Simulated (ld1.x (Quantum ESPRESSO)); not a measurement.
**Zn: ultrasoft pseudisation with PBEsol, scalar-relativistic reference atom.**

Input for ld1.x (Quantum ESPRESSO) 7.5:

```
&input
   title='Zn', zed=30., rel=1, dft='PBESOL', iswitch=3,
   config='[Ar] 3d10 4s2 4p0',
   nld=3, rlderiv=1.70, eminld=-11.0, emaxld=5.0, deld=0.04
 /
 &inputp
   pseudotype=3, tm=.true., lloc=-1, rcloc=0.95,
   nlcc=.true.,
   which_augfun='PSQ', rmatch_augfun=0.70,
   file_pseudopw='Zn.UPF', file_wfcaegen='ae.wfc', file_wfcncgen='nc.wfc', file_beta='beta', file_chi='chi', file_wfcusgen='us.wfc'
 /
6
3S  1  0   2.00   0.00  0.90  0.90  0.0
4S  2  0   2.00   0.00  0.90  0.90  0.0
3P  2  1   6.00   0.00  1.30  1.50  0.0
4P  3  1   0.00   0.00  1.30  1.50  0.0
3D  3  2  10.00   0.00  1.15  1.55  0.0
3D  3  2   0.00   0.05  1.15  1.55  0.0
 &test
   configts(1)='3s2 3p6 3d10 4s2 4p0'
 /
```

Command:

```bash
ld1.x < Zn.in > Zn.out
```

Output (shortened: banner, matrices, multipoles, cross overlaps and the repeated all-electron block are left out):

```
[... start of the log left out ...]
     s(3S/3S) =  1.000000  <r> =   0.6815  <r2> =    0.5371  r(max) =   0.5908
     s(3P/3P) =  1.000000  <r> =   0.7137  <r2> =    0.6024  r(max) =   0.5908
     s(3D/3D) =  1.000000  <r> =   0.9119  <r2> =    1.1332  r(max) =   0.5620
     s(4S/4S) =  1.000000  <r> =   2.6422  <r2> =    8.2026  r(max) =   2.0882
     s(4P/4P) =  1.000000  <r> =   4.2950  <r2> =   22.8714  r(max) =   3.0383

     ------------------------ End of All-electron run ------------------------

     --------------------- Generating US pseudopotential ---------------------

      Generating local potential from pseudized AE potential:
      Matching radius rcloc =   0.9500

      Local pseudo, rcloc= 0.950 Estimated cut-off energy=    27.61 Ry

      Computing core charge for nlcc:

       r > 0.31 : true rho core
       r < 0.31 : rho core = a sin(br)/r    a=  87.50  b=   8.42

      Integrated core pseudo-charge :   4.47

      Wfc   3S  rcut= 0.904  Using Troullier-Martins method

      Wfc   4S  rcut= 0.904  Using Troullier-Martins method
      Wfc-us  3P rcutus= 1.490  Estimated cut-off energy=    39.29 Ry
      Wfc-us  4P rcutus= 1.490  Estimated cut-off energy=    74.50 Ry
      Wfc-us  3D rcutus= 1.566  Estimated cut-off energy=    47.90 Ry
      Wfc-us  3D rcutus= 1.566  Estimated cut-off energy=    72.49 Ry

 %%%%%%%%%%%%%%%%%%%%%%%%%%%%%%%%%%%%%%%%%%%%%%%%%%%%%%%%%%%%%%%%%%%%%%%%%%%%%%
     Error in routine find_q (1):
     problem finding q
 %%%%%%%%%%%%%%%%%%%%%%%%%%%%%%%%%%%%%%%%%%%%%%%%%%%%%%%%%%%%%%%%%%%%%%%%%%%%%%

     stopping ...
```

The run stopped because no Bessel wave vectors were found that match the logarithmic derivative at the chosen radius.

The run took about 0.17 s on one core of a shared server CPU.
